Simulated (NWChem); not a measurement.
System: GaH$_{2}$OCl$_{2}$F; SMILES of its parts O.[Cl][Ga]([Cl])[F]

Excerpt of the output:

```
             Northwest Computational Chemistry Package (NWChem) 7.3.0
             --------------------------------------------------------

 C1  symmetry detected

                             Geometry "geometry" -> ""
                             -------------------------

 Output coordinates in angstroms (scale by  1.889725989 to convert to a.u.)

  No.       Tag          Charge          X              Y              Z
 ---- ---------------- ---------- -------------- -------------- --------------
    1 Ga                  31.0000    -0.11636407    -0.04212737     0.16190146
    2 F                    9.0000    -1.58435726     0.02499563     1.13712750
    3 Cl                  17.0000     1.03937635     1.76991600     0.06720427
    4 Cl                  17.0000     0.81501653    -1.94356224    -0.08468036
    5 O                    8.0000    -1.29917424     0.30861528    -1.49652283
    6 H                    1.0000    -1.08051724     1.17179340    -1.87945557
    7 H                    1.0000    -2.18426628     0.39225844    -1.10436105

 Effective nuclear repulsion energy (a.u.)     591.1353481343

  pbe96 is a nonlocal functional; adding pw91lda local functional.

                                 NWChem DFT Module
                                 -----------------

 Summary of "ao basis" -> "ao basis" (spherical)
 ------------------------------------------------------------------------------
       Tag                 Description            Shells   Functions and Types
 ---------------- ------------------------------  ------  ---------------------
 Ga                         def2-svp                12       32   5s4p3d
 F                          def2-svp                 6       14   3s2p1d
 Cl                         def2-svp                 8       18   4s3p1d
 O                          def2-svp                 6       14   3s2p1d
 H                          def2-svp                 3        5   2s1p

            General Information
            -------------------
          SCF calculation type: DFT
          Wavefunction type:  closed shell.
          No. of atoms     :     7
          No. of electrons :    84
           Alpha electrons :    42
            Beta electrons :    42
          Charge           :     0
          Spin multiplicity:     1
          Use of symmetry is: off; symmetry adaption is: off
          Maximum number of iterations: 150
          AO basis - number of functions:   106
                     number of shells:    46
          Convergence on energy requested:  1.00D-06
          Convergence on density requested:  1.00D-05
          Convergence on gradient requested:  5.00D-04

              XC Information
              --------------
          PerdewBurkeErnzerhof Exchange Functional  1.000
            Perdew 1991 LDA Correlation Functional  1.000 local
           PerdewBurkeErnz. Correlation Functional  1.000 non-local

             Grid Information
             ----------------
          Grid used for XC integration:  medium
          Radial quadrature: Mura-Knowles
          Angular quadrature: Lebedev.
          Tag              B.-S. Rad. Rad. Pts. Rad. Cut. Ang. Pts.
          ---              ---------- --------- --------- ---------
          Ga                  1.30      112           8.0       590
          F                   0.50       49           9.0       434
          Cl                  1.00       88          11.0       590
          O                   0.60       49           9.0       434
          H                   0.35       45          10.0       434
          Grid pruning is: on
          Number of quadrature shells:   476
          Spatial weights used:  Erf1

      Superposition of Atomic Density Guess
      -------------------------------------

 Sum of atomic energies:       -3016.60512271

      Non-variational initial energy
      ------------------------------

 Total energy =   -3017.370956
 1-e energy   =   -5377.580567
 2-e energy   =    1769.074263
 HOMO         =      -0.438392
 LUMO         =      -0.015275

     ---------------------------------------------
      Total Density - Mulliken Population Analysis
     ---------------------------------------------

    Atom       Charge   Shell Charges
 -----------   ------   -------------------------------------------------------
    1 Ga  31    29.56   2.00  2.00  2.00  0.67  0.04  6.00  5.98  0.48  0.25  8.12  1.83  0.21
    2 F    9     9.72   1.99  1.15  0.80  3.56  2.21  0.00
    3 Cl  17    17.48   2.00  1.99  1.23  0.72  5.94  2.17  3.42  0.01
    4 Cl  17    17.45   2.00  1.99  1.23  0.72  5.94  2.16  3.40  0.01
    5 O    8     8.48   1.99  1.08  0.59  2.98  1.84  0.00
    6 H    1     0.65   0.52  0.08  0.06
    7 H    1     0.65   0.52  0.08  0.06

   convergence    iter        energy       DeltaE   RMS-Dens  Diis-err
 ---------------- ----- ----------------- --------- --------- ---------
 d= 0,ls=0.0,diis     1  -3020.0578556503 -3.61D+03  2.28D-02  1.15D+00
 d= 0,ls=0.0,diis     2  -3019.7309454825  3.27D-01  1.50D-02  4.81D+00
 d= 0,ls=0.0,diis     3  -3020.1679905722 -4.37D-01  3.79D-03  2.04D-01
 d= 0,ls=0.0,diis     4  -3020.1809323604 -1.29D-02  1.76D-03  4.83D-02
 d= 0,ls=0.0,diis     5  -3020.1863049920 -5.37D-03  3.33D-04  5.45D-03
  Resetting Diis
 d= 0,ls=0.0,diis     6  -3020.1866945383 -3.90D-04  7.23D-05  2.09D-04
 d= 0,ls=0.0,diis     7  -3020.1867085052 -1.40D-05  5.58D-05  9.81D-06
 d= 0,ls=0.0,diis     8  -3020.1867056316  2.87D-06  3.66D-05  3.95D-05
 d= 0,ls=0.0,diis     9  -3020.1867094921 -3.86D-06  4.02D-06  2.85D-07
 d= 0,ls=0.0,diis    10  -3020.1867095127 -2.06D-08  1.38D-06  5.95D-08

         Total DFT energy =    -3020.186709512745
      One electron energy =    -5377.996523148071
           Coulomb energy =     1917.268835528114
    Exchange-Corr. energy =     -150.594370027102
 Nuclear repulsion energy =      591.135348134313

 Numeric. integr. density =       84.000000573950

                       DFT Final Molecular Orbital Analysis
                       ------------------------------------

 Vector   40  Occ=2.000000D+00  E=-2.807019D-01
              MO Center=  8.0D-01,  3.9D-01,  5.8D-02, r^2= 4.3D+00
   Bfn.  Coefficient  Atom+Function         Bfn.  Coefficient  Atom+Function
  ----- ------------  ---------------      ----- ------------  ---------------
    57      0.376395  3 Cl px                75      0.304343  4 Cl px
    54      0.286710  3 Cl px                59     -0.252702  3 Cl pz
    72      0.236265  4 Cl px                56     -0.190526  3 Cl pz
    51      0.167150  3 Cl px                77     -0.162392  4 Cl pz
    58     -0.158833  3 Cl py                36     -0.147899  2 F  px

 Vector   41  Occ=2.000000D+00  E=-2.748486D-01
              MO Center=  8.2D-01, -9.0D-01, -4.2D-02, r^2= 3.8D+00
   Bfn.  Coefficient  Atom+Function         Bfn.  Coefficient  Atom+Function
  ----- ------------  ---------------      ----- ------------  ---------------
    77      0.517080  4 Cl pz                74      0.386966  4 Cl pz
    59     -0.323975  3 Cl pz                56     -0.234665  3 Cl pz
    71      0.225905  4 Cl pz                75      0.156655  4 Cl px
    53     -0.137695  3 Cl pz                72      0.117503  4 Cl px
    57     -0.089952  3 Cl px                69      0.068554  4 Cl px

 Vector   42  Occ=2.000000D+00  E=-2.691246D-01
              MO Center=  8.2D-01, -5.4D-01,  2.7D-03, r^2= 4.4D+00
   Bfn.  Coefficient  Atom+Function         Bfn.  Coefficient  Atom+Function
  ----- ------------  ---------------      ----- ------------  ---------------
    75      0.405131  4 Cl px                72      0.303242  4 Cl px
    76      0.274961  4 Cl py                57     -0.266745  3 Cl px
    58      0.265588  3 Cl py                73      0.205980  4 Cl py
    54     -0.196095  3 Cl px                55      0.195716  3 Cl py
    69      0.176627  4 Cl px                77     -0.133339  4 Cl pz

 Vector   43  Occ=0.000000D+00  E=-6.213842D-02
              MO Center= -3.1D-01,  1.5D-01, -2.4D-01, r^2= 4.9D+00
   Bfn.  Coefficient  Atom+Function         Bfn.  Coefficient  Atom+Function
  ----- ------------  ---------------      ----- ------------  ---------------
     4      0.665240  1 Ga s                 85     -0.516715  5 O  s
     5      0.511190  1 Ga s                 98      0.347487  6 H  s
     3     -0.340864  1 Ga s                 76     -0.335881  4 Cl py
   103      0.325449  7 H  s                 58      0.306175  3 Cl py
    68     -0.205004  4 Cl s                 57      0.196275  3 Cl px

 Vector   44  Occ=0.000000D+00  E=-2.507453D-02
              MO Center= -7.1D-01,  5.4D-01, -6.3D-01, r^2= 5.4D+00
   Bfn.  Coefficient  Atom+Function         Bfn.  Coefficient  Atom+Function
  ----- ------------  ---------------      ----- ------------  ---------------
    85      0.661770  5 O  s                 98     -0.631016  6 H  s
     4      0.563855  1 Ga s                103     -0.433390  7 H  s
    17      0.279706  1 Ga pz                 3     -0.214904  1 Ga s
    58      0.203634  3 Cl py                76     -0.196527  4 Cl py
    90      0.195289  5 O  py                84      0.181205  5 O  s

 Vector   45  Occ=0.000000D+00  E= 2.685341D-02
              MO Center= -1.3D-01,  3.4D-02,  2.5D-02, r^2= 4.7D+00
   Bfn.  Coefficient  Atom+Function         Bfn.  Coefficient  Atom+Function
  ----- ------------  ---------------      ----- ------------  ---------------
    17     -0.738114  1 Ga pz                 4      0.680401  1 Ga s
    14     -0.454754  1 Ga pz               103     -0.385136  7 H  s
    98     -0.334868  6 H  s                  5     -0.219995  1 Ga s
    77      0.217502  4 Cl pz                86     -0.213503  5 O  px
    89     -0.209649  5 O  px                 3     -0.207317  1 Ga s

     ---------------------------------------------
      Total Density - Mulliken Population Analysis
     ---------------------------------------------

    Atom       Charge   Shell Charges
 -----------   ------   -------------------------------------------------------
    1 Ga  31    30.46   2.00  2.00  1.99  0.93 -0.05  6.00  5.98  0.89  0.42  8.04  1.84  0.42
    2 F    9     9.36   1.99  1.13  0.82  3.32  2.11  0.00
    3 Cl  17    17.24   2.00  1.98  1.27  0.68  5.93  2.15  3.22  0.01
    4 Cl  17    17.20   2.00  1.98  1.28  0.67  5.93  2.15  3.18  0.01
    5 O    8     8.15   1.99  1.08  0.57  2.89  1.61  0.01
    6 H    1     0.80   0.66  0.06  0.07
    7 H    1     0.79   0.66  0.06  0.07

     -------------------------------------------
      Total Density - Lowdin Population Analysis
     -------------------------------------------

    Atom       Charge   Shell Charges
 -----------   ------   -------------------------------------------------------
    1 Ga  31    31.27   2.00  2.00  1.93  0.67  0.24  5.99  5.83  1.05  0.73  7.78  2.06  0.98
    2 F    9     9.19   1.98  1.02  0.77  3.19  2.23  0.00
    3 Cl  17    16.96   2.00  1.96  1.04  0.76  5.82  2.25  3.12  0.01
    4 Cl  17    16.93   2.00  1.96  1.04  0.76  5.82  2.24  3.10  0.01
    5 O    8     7.90   1.97  0.84  0.54  2.69  1.84  0.02
    6 H    1     0.88   0.54  0.16  0.17
    7 H    1     0.88   0.54  0.16  0.17

     Multipole analysis of the density
     ---------------------------------

     L   x y z        total         alpha         beta         nuclear
     -   - - -        -----         -----         ----         -------
     0   0 0 0     -0.000000    -42.000000    -42.000000     84.000000

     1   1 0 0     -0.980624     -0.490312     -0.490312      0.000000
     1   0 1 0      0.694239      0.347120      0.347120     -0.000000
     1   0 0 1     -1.234074     -0.617037     -0.617037      0.000000

     2   2 0 0    -36.757281   -147.133817   -147.133817    257.510353
     2   1 1 0     -2.330189      0.960053      0.960053     -4.250295
     2   1 0 1      4.861594     -3.305353     -3.305353     11.472301
     2   0 2 0    -40.117557   -234.001560   -234.001560    427.885564
     2   0 1 1     -3.129094      1.053018      1.053018     -5.235131
     2   0 0 2    -36.662486    -81.391594    -81.391594    126.120701
```

Level: PBE/def2-SVP. The geometry was optimised at PBE0/def2-SVP.

Problem. Reconstruct the input file.

Solution. One answer among several that fit: the input that was run:
```
start job
memory heap 200 mb stack 900 mb global 1100 mb
geometry units angstroms noautoz
  Ga    -0.147588    -0.108996     0.160230
  F     -1.436392    -0.249543     1.355975
  Cl     0.584761     1.879467    -0.211098
  Cl     1.106663    -1.806412    -0.138702
  O     -1.610429    -0.131774    -1.299910
  H     -1.632881     0.723262    -1.755908
  H     -2.425466    -0.190298    -0.774111
end
basis spherical
  * library def2-svp
end
dft
  xc xpbe96 cpbe96
  iterations 150
  mulliken
end
task dft energy
```
